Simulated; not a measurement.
Reactions of `O[SiH2][NH][ZnH]`.

Calculated with an electronic-structure code (gas phase, PBE0-D4/def2-TZVP geometries, no zero-point term in ΔE). CCSD(T)/CBS is the MP2 limit (def2-TZVPP, def2-QZVPP) plus CCSD(T) − MP2 in def2-TZVPP, frozen cores. This one scheme is used for every species. DFT in def2-TZVPP. For Ga outer-core shells are correlated without core-valence functions, which leaves a few kJ/mol of doubt a bond. Scalar relativity is left out up to krypton. Each species was taken in one conformer, which may not be the lowest.

```tsv
reaction	MP2/CBS(def2) (kJ/mol)	PBE0-D4 (kJ/mol)	CCSD(T)/CBS(def2) (kJ/mol)
`O[SiH2][NH][ZnH]` + `[SiH3][GaH2]` → `O[SiH2][GaH][SiH3]` + `[NH2][ZnH]`	85	70	81
`O[SiH2][NH][ZnH]` + `N[Si](O)(Cl)Cl` → `O[SiH2]N[Si](O)(Cl)Cl` + `[NH2][ZnH]`	11	11	12
`O[SiH2][NH][ZnH]` + H₂S → `O[SiH2]S` + `[NH2][ZnH]`	18	14	23
`O[SiH2][NH][ZnH]` + `[OH][AlH][OH]` → `O[SiH2][Al]([OH])[OH]` + `[NH2][ZnH]`	104	82	97
```

Largest T1 diagnostic: 0.016, for `[NH2][ZnH]`.

Wall-clock times of runs on species here: PBE0-D4/def2-TZVP relaxation (10 runs), 0.6 s to 3.7 min each. They ran on 2 to 4 threads of various AMD EPYC, Arm Neoverse and Intel Xeon processors (where recorded), plus one NVIDIA H100 GPU for 2 of the runs. Some shared hosts and GPUs; development build.
